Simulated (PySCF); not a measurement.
These are PBE-D3(BJ)/def2-TZVP // B3LYP-D3(BJ)/def2-TZVP run with PySCF values and carry that method's errors.

```python
import json, numpy as np
from pyscf import gto, dft
from fastk import lowrank_exchange
atoms = """
C      2.104684     0.844930    -0.476763
C      1.370744    -0.182707    -0.070366
C      0.259151    -0.818263    -0.846932
C     -1.095958    -0.756926    -0.124819
C     -1.624110     0.663786     0.050140
H      2.894631     1.260374     0.136149
H      1.942069     1.307541    -1.444093
H      1.563498    -0.612964     0.910441
H      0.508282    -1.869766    -1.027515
H      0.175465    -0.339220    -1.827138
H     -1.001081    -1.238204     0.854110
H     -1.819447    -1.350978    -0.689937
H     -0.931034     1.274734     0.630647
H     -2.588043     0.666050     0.562089
H     -1.758864     1.151605    -0.918642
"""
def scf(charge, spin, dm0=None):
    mol = gto.M(atom=atoms, basis='def2-tzvp', ecp={}, charge=charge, spin=spin, verbose=4, max_memory=4298)
    mf = dft.KS(mol, xc='pbe').density_fit(auxbasis="def2-universal-jkfit")
    mf.disp = 'd3bj'
    mf.grids.level = 3
    mf.conv_tol = 1e-8
    mf.max_cycle = 60
    mf.kernel(dm0)
    if not mf.converged:
        mf = mf.newton().run(mf.mo_coeff, mf.mo_occ).undo_soscf()
    return mf
mf = scf(0, 0)
lowrank_exchange(mf)  # same exchange matrices as the stock routine, built faster for response steps
e, occ = np.ravel(mf.mo_energy), np.ravel(mf.mo_occ)
ev = 27.211386245988
occupied, empty = np.sort(e[occ > 0]) * ev, np.sort(e[occ == 0]) * ev
print("highest occupied levels (eV):", np.round(occupied[-6:], 3))
print("lowest empty levels (eV):", np.round(empty[:6], 3))
res = dict(converged=bool(mf.converged), energy=mf.e_tot, dispersion=float(mf.get_dispersion()) if mf.do_disp() else 0.0, nlc=bool(mf.do_nlc()), nao=mf.mol.nao, cycles=mf.cycles,
           occupied=occupied[-8:].tolist(), empty=empty[:8].tolist(), dipole=mf.dip_moment().tolist(), s2=float(mf.spin_square()[0]),
           mulliken=mf.mulliken_pop(verbose=3)[1].tolist(), meta_lowdin=mf.mulliken_meta(verbose=3)[1].tolist())
mf.grids = dft.gen_grid.Grids(mf.mol).set(level=1).build()  # coarser grid for the response steps
for singlet, n in ((True, 6), (False, 3)):
    td = mf.TDA(); td.singlet = singlet; td.nstates = n; td.conv_tol = 1e-4; td.kernel(); td.analyze(verbose=3)
    res["singlets" if singlet else "triplets"] = dict(e=(td.e * ev).tolist(), converged=np.ravel(td.converged).tolist(), f=td.oscillator_strength().tolist() if singlet else None)
dm = mf.make_rdm1()
res["vertical"] = []
for charge, spin in [(1, 1)]:
    ion = scf(charge, spin, np.array([dm / 2, dm / 2]) if dm.ndim == 2 else dm.sum(0))
    res["vertical"].append(dict(charge=charge, spin=spin, energy=ion.e_tot, converged=bool(ion.converged), s2=float(ion.spin_square()[0]), homo=float(np.ravel(ion.mo_energy)[np.ravel(ion.mo_occ) > 0].max() * ev)))
json.dump(res, open("result.json", "w"))
```

Output (fastk is a local helper that only speeds up exchange builds; the second block of atomic charges is the meta-Löwdin one):

```
nuclear repulsion = 173.64843803307
number of shells = 95
number of NR pGTOs = 310
number of NR cGTOs = 215
basis = def2-tzvp
ecp = {}

******** <class 'pyscf.df.df_jk.DFRKS'> ********
method = DFRKS
initial guess = minao
damping factor = 0
level_shift factor = 0
DIIS = <class 'pyscf.scf.diis.CDIIS'>
diis_start_cycle = 1
diis_space = 8
diis_damp = 0
SCF conv_tol = 1e-08
SCF conv_tol_grad = None
SCF max_cycles = 60
direct_scf = False
XC library pyscf.dft.libxc version 7.1.2
    S. Lehtola, C. Steigemann, M. J. T. Oliveira, and M. A. L. Marques,  SoftwareX 7, 1–5 (2018)
XC functionals = pbe
    J. P. Perdew, K. Burke, and M. Ernzerhof,  Phys. Rev. Lett. 77, 3865 (1996)
    J. P. Perdew, K. Burke, and M. Ernzerhof,  Phys. Rev. Lett. 78, 1396 (1997)
    J. P. Perdew, K. Burke, and M. Ernzerhof,  Phys. Rev. Lett. 77, 3865 (1996)
    J. P. Perdew, K. Burke, and M. Ernzerhof,  Phys. Rev. Lett. 78, 1396 (1997)
radial grids:
    Treutler-Ahlrichs [JCP 102, 346 (1995); DOI:10.1063/1.469408] (M4) radial grids

becke partition: Becke, JCP 88, 2547 (1988); DOI:10.1063/1.454033
grids dens level: 3
symmetrized grids: False
small_rho_cutoff = 0
Initial guess from minao.
tot grids = 168672
Calc dispersion correction with DFTD3.
Parameters: xc=pbe, version=d3bj, atm=False
init E= -196.384795102143
  HOMO = -0.315454312155854  LUMO = -0.0990425387900444  gap/eV = 5.88886
cycle= 1 E= -196.223010460884  delta_E= 0.162  |g|= 0.609  |ddm|= 2.64
  HOMO = -0.132213158364657  LUMO = 0.045457100617976  gap/eV = 4.83465
cycle= 2 E= -196.082815713548  delta_E= 0.14  |g|= 0.94  |ddm|=  1.5
  HOMO = -0.229532645264918  LUMO = -0.0257294784067561  gap/eV = 5.54577
cycle= 3 E= -196.324791202664  delta_E= -0.242  |g|= 0.0869  |ddm|= 1.08
  HOMO = -0.230937741175481  LUMO = -0.0256890063592756  gap/eV = 5.58510
cycle= 4 E= -196.325296049694  delta_E= -0.000505  |g|= 0.0742  |ddm|= 0.121
  HOMO = -0.229120465537289  LUMO = -0.0248329649563708  gap/eV = 5.55895
cycle= 5 E= -196.326656802543  delta_E= -0.00136  |g|= 0.0201  |ddm|= 0.0578
  HOMO = -0.228685718982309  LUMO = -0.0243901907417587  gap/eV = 5.55916
cycle= 6 E= -196.326763155355  delta_E= -0.000106  |g|= 0.00435  |ddm|= 0.0192
  HOMO = -0.22903197822091  LUMO = -0.0247247805038953  gap/eV = 5.55948
cycle= 7 E= -196.326767760798  delta_E= -4.61e-06  |g|= 0.00101  |ddm|= 0.00385
  HOMO = -0.228981343153244  LUMO = -0.0246764240217168  gap/eV = 5.55942
cycle= 8 E= -196.326768026508  delta_E= -2.66e-07  |g|= 0.000189  |ddm|= 0.00125
  HOMO = -0.22899188261437  LUMO = -0.024684202776637  gap/eV = 5.55950
cycle= 9 E= -196.326768037037  delta_E= -1.05e-08  |g|= 3.29e-05  |ddm|= 0.000317
  HOMO = -0.228994885099038  LUMO = -0.0246873358327839  gap/eV = 5.55949
cycle= 10 E= -196.326768037263  delta_E= -2.26e-10  |g|= 1.62e-05  |ddm|= 4.3e-05
  HOMO = -0.228991716697127  LUMO = -0.0246845176900443  gap/eV = 5.55948
Extra cycle  E= -196.32676803718  delta_E= 8.27e-11  |g|= 2.45e-05  |ddm|= 3.05e-05
converged SCF energy = -196.32676803718
highest occupied levels (eV): [-9.325 -8.42  -8.378 -7.942 -7.719 -6.231]
lowest empty levels (eV): [-0.672  0.665  1.198  1.552  1.611  2.275]
Calc dispersion correction with DFTD3.
Parameters: xc=pbe, version=d3bj, atm=False
Dipole moment(X, Y, Z, Debye): -0.32216, -0.29943,  0.01560
 ** Mulliken atomic charges  **
charge of    0C =     -0.25859
charge of    1C =     -0.12281
charge of    2C =     -0.11764
charge of    3C =     -0.17634
charge of    4C =     -0.35664
charge of    5H =      0.11268
charge of    6H =      0.10360
charge of    7H =      0.09226
charge of    8H =      0.10388
charge of    9H =      0.08674
charge of   10H =      0.09137
charge of   11H =      0.09730
charge of   12H =      0.12350
charge of   13H =      0.11718
charge of   14H =      0.10351
 ** Mulliken atomic charges  **
charge of    0C =     -0.28113
charge of    1C =     -0.09698
charge of    2C =     -0.20777
charge of    3C =     -0.19197
charge of    4C =     -0.35155
charge of    5H =      0.12212
charge of    6H =      0.11576
charge of    7H =      0.10978
charge of    8H =      0.11875
charge of    9H =      0.10654
charge of   10H =      0.10389
charge of   11H =      0.10837
charge of   12H =      0.11797
charge of   13H =      0.11569
charge of   14H =      0.11055
tot grids = 50624

******** <class 'pyscf.tdscf.rks.TDA'> for <class 'pyscf.df.df_jk.DFRKS'> ********
nstates = 6 singlet
deg_eia_thresh = 1.000e-03
wfnsym = None
conv_tol = 0.0001
eigh lindep = 1e-12
eigh level_shift = 0
eigh max_cycle = 100

Excitation energies (eV)
[6.87249831 7.1442503  7.31254307 7.34417079 7.45070086 7.82568951]

** Singlet excitation energies and oscillator strengths **
Excited State   1:      6.87250 eV    180.41 nm  f=0.0700
Excited State   2:      7.14425 eV    173.54 nm  f=0.0004
Excited State   3:      7.31254 eV    169.55 nm  f=0.1633
Excited State   4:      7.34417 eV    168.82 nm  f=0.0646
Excited State   5:      7.45070 eV    166.41 nm  f=0.0011
Excited State   6:      7.82569 eV    158.43 nm  f=0.0005

******** <class 'pyscf.tdscf.rks.TDA'> for <class 'pyscf.df.df_jk.DFRKS'> ********
nstates = 3 triplet
deg_eia_thresh = 1.000e-03
wfnsym = None
conv_tol = 0.0001
eigh lindep = 1e-12
eigh level_shift = 0
eigh max_cycle = 100

Excitation energies (eV)
[4.52082311 6.81602638 6.85807629]

** Triplet excitation energies and oscillator strengths **
Excited State   1:      4.52082 eV    274.25 nm  f=0.0000
Excited State   2:      6.81603 eV    181.90 nm  f=0.0000
Excited State   3:      6.85808 eV    180.79 nm  f=0.0000

nuclear repulsion = 173.64843803307
number of shells = 95
number of NR pGTOs = 310
number of NR cGTOs = 215
basis = def2-tzvp
ecp = {}

******** <class 'pyscf.df.df_jk.DFUKS'> ********
method = DFUKS
initial guess = minao
damping factor = 0
level_shift factor = 0
DIIS = <class 'pyscf.scf.diis.CDIIS'>
diis_start_cycle = 1
diis_space = 8
diis_damp = 0
SCF conv_tol = 1e-08
SCF conv_tol_grad = None
SCF max_cycles = 60
direct_scf = False
number electrons alpha = 20  beta = 19
XC library pyscf.dft.libxc version 7.1.2
    S. Lehtola, C. Steigemann, M. J. T. Oliveira, and M. A. L. Marques,  SoftwareX 7, 1–5 (2018)
XC functionals = pbe
    J. P. Perdew, K. Burke, and M. Ernzerhof,  Phys. Rev. Lett. 77, 3865 (1996)
    J. P. Perdew, K. Burke, and M. Ernzerhof,  Phys. Rev. Lett. 78, 1396 (1997)
    J. P. Perdew, K. Burke, and M. Ernzerhof,  Phys. Rev. Lett. 77, 3865 (1996)
    J. P. Perdew, K. Burke, and M. Ernzerhof,  Phys. Rev. Lett. 78, 1396 (1997)
radial grids:
    Treutler-Ahlrichs [JCP 102, 346 (1995); DOI:10.1063/1.469408] (M4) radial grids

becke partition: Becke, JCP 88, 2547 (1988); DOI:10.1063/1.454033
grids dens level: 3
symmetrized grids: False
small_rho_cutoff = 0
tot grids = 168672
Calc dispersion correction with DFTD3.
Parameters: xc=pbe, version=d3bj, atm=False
init E= -196.32676803718
  alpha nocc = 20  HOMO = -0.228996348888597  LUMO = -0.0246885685645637
  beta  nocc = 19  HOMO = -0.283686927895702  LUMO = -0.228996348888597

WARN: HOMO -0.228996348888597 >= LUMO -0.228996348888597

cycle= 1 E= -195.925011393944  delta_E= 0.402  |g|= 0.274  |ddm|= 0.415
  alpha nocc = 20  HOMO = -0.468628185195957  LUMO = -0.361190546658914
  beta  nocc = 19  HOMO = -0.480635691823223  LUMO = -0.467907506207397

WARN: HOMO -0.468628185195957 >= LUMO -0.467907506207397

cycle= 2 E= -195.583324939717  delta_E= 0.342  |g|= 0.733  |ddm|= 0.952
  alpha nocc = 20  HOMO = -0.499811310192218  LUMO = -0.254911883508349
  beta  nocc = 19  HOMO = -0.504364950973165  LUMO = -0.467648336557293
  HOMO = -0.499811310192  LUMO = -0.467648336557  gap/eV = 0.87520
cycle= 3 E= -195.964227859744  delta_E= -0.381  |g|= 0.159  |ddm|= 0.742
  alpha nocc = 20  HOMO = -0.480154192714273  LUMO = -0.250950036189423
  beta  nocc = 19  HOMO = -0.474558628561497  LUMO = -0.459126467190454
  HOMO = -0.474558628561  LUMO = -0.45912646719  gap/eV = 0.41993
cycle= 4 E= -195.979650402178  delta_E= -0.0154  |g|= 0.0528  |ddm|= 0.17
  alpha nocc = 20  HOMO = -0.473536514442702  LUMO = -0.249580547966442
  beta  nocc = 19  HOMO = -0.471352437355523  LUMO = -0.458528195796299
  HOMO = -0.471352437356  LUMO = -0.458528195796  gap/eV = 0.34897
cycle= 5 E= -195.980684553329  delta_E= -0.00103  |g|= 0.0289  |ddm|= 0.0629
  alpha nocc = 20  HOMO = -0.473813126282605  LUMO = -0.249000911752212
  beta  nocc = 19  HOMO = -0.472099929116533  LUMO = -0.45705302134701
  HOMO = -0.472099929117  LUMO = -0.457053021347  gap/eV = 0.40945
cycle= 6 E= -195.981077564881  delta_E= -0.000393  |g|= 0.0141  |ddm|= 0.0363
  alpha nocc = 20  HOMO = -0.47468526578335  LUMO = -0.248824205505439
  beta  nocc = 19  HOMO = -0.473322189944482  LUMO = -0.457052512849378
  HOMO = -0.473322189944  LUMO = -0.457052512849  gap/eV = 0.44272
cycle= 7 E= -195.981182210565  delta_E= -0.000105  |g|= 0.00242  |ddm|= 0.0115
  alpha nocc = 20  HOMO = -0.474277276580611  LUMO = -0.248997749324889
  beta  nocc = 19  HOMO = -0.473165572238529  LUMO = -0.457137016236323
  HOMO = -0.473165572239  LUMO = -0.457137016236  gap/eV = 0.43616
cycle= 8 E= -195.981186872742  delta_E= -4.66e-06  |g|= 0.00107  |ddm|= 0.00384
  alpha nocc = 20  HOMO = -0.474206929672156  LUMO = -0.249005147541904
  beta  nocc = 19  HOMO = -0.473144878489872  LUMO = -0.457114160757307
  HOMO = -0.47314487849  LUMO = -0.457114160757  gap/eV = 0.43622
cycle= 9 E= -195.98118734102  delta_E= -4.68e-07  |g|= 0.000546  |ddm|= 0.00114
  alpha nocc = 20  HOMO = -0.474227803722713  LUMO = -0.248974875599423
  beta  nocc = 19  HOMO = -0.473167318682794  LUMO = -0.457094643511098
  HOMO = -0.473167318683  LUMO = -0.457094643511  gap/eV = 0.43736
cycle= 10 E= -195.98118753432  delta_E= -1.93e-07  |g|= 0.000165  |ddm|= 0.000828
  alpha nocc = 20  HOMO = -0.474226387069173  LUMO = -0.24897134550444
  beta  nocc = 19  HOMO = -0.473165120722541  LUMO = -0.457087321398116
  HOMO = -0.473165120723  LUMO = -0.457087321398  gap/eV = 0.43750
cycle= 11 E= -195.981187549786  delta_E= -1.55e-08  |g|= 8.03e-05  |ddm|= 0.000218
  alpha nocc = 20  HOMO = -0.474230175462903  LUMO = -0.248983730978761
  beta  nocc = 19  HOMO = -0.473169250842556  LUMO = -0.457099154869782
  HOMO = -0.473169250843  LUMO = -0.45709915487  gap/eV = 0.43729
cycle= 12 E= -195.981187553447  delta_E= -3.66e-09  |g|= 3.24e-05  |ddm|= 9.89e-05
  alpha nocc = 20  HOMO = -0.474228828101912  LUMO = -0.248970447592601
  beta  nocc = 19  HOMO = -0.473166589128419  LUMO = -0.45708732916035
  HOMO = -0.473166589128  LUMO = -0.45708732916  gap/eV = 0.43754
Extra cycle  E= -195.981187548937  delta_E= 4.51e-09  |g|= 8.22e-05  |ddm|= 0.000125
converged SCF energy = -195.981187548937  <S^2> = 0.75206939  2S+1 = 2.0020683
```

Cost: around 5 core-minutes (rough).
